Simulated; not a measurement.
The hassium ion Hs+ inside a hard spherical wall (all orbitals vanish at R), configuration held at [Rn] 5f14 6d5 7s2 and not refilled when levels cross. Calculated with a radial shooting solver on a logarithmic mesh with Libxc functionals: scalar-relativistic Kohn-Sham, r2SCAN, spin-polarised, spherical densities, finite nucleus; open shells are filled with parallel spins first (spin-orbit coupling, left out, can overturn this in heavy ions); meta-GGA in the generalised Kohn-Sham scheme; Fermi nuclear charge, rms radius 5.97 fm (estimated from 0.836 A^(1/3) + 0.57 fm). Eigenvalues in eV for spin up, with the zero of energy where the potential of the charges vanishes at infinity; a dash marks a level that is unbound or too diffuse for the functional's potential to be trusted. A positive occupied level is held by the wall or, in an anion where self-interaction has pushed it up, behind a barrier. The pressure on the wall is -dE/dV.

R (bohr),E (hartree),kinetic (hartree),e(6p),e(5f),e(7s),e(6d),"e(7p, empty)","e(7d, empty)",pressure (GPa)
free,-42530.3435,54628.423,-59.358,-53.780,-17.041,-15.777,-7.177,-,0
20,-42530.3435,54628.423,-59.358,-53.780,-17.041,-15.777,-7.177,-,< 0.0001
10,-42530.3435,54628.424,-59.358,-53.779,-17.041,-15.776,-7.167,-0.973,0.000316
8,-42530.3432,54628.428,-59.342,-53.763,-17.028,-15.762,-7.072,0.335,0.0200
7,-42530.3416,54628.449,-59.281,-53.701,-16.976,-15.708,-6.844,1.818,0.159
5,-42530.2806,54628.967,-58.117,-52.455,-15.808,-14.652,-3.877,10.851,10.1
3,-42528.1573,54639.915,-46.304,-38.682,5.764,-0.934,33.090,71.814,1100
2.5,-42524.2642,54657.601,-34.621,-25.338,35.623,15.298,76.924,130.46,4930
2,-42510.6892,54714.551,-4.215,4.487,118.32,58.376,185.98,263.74,29100

Time and hardware: 9 timed runs behind this took 0.3 to 0.34 s of wall time each (median 0.32 s), on one thread of Arm Neoverse V2. The hosts were shared with other jobs.
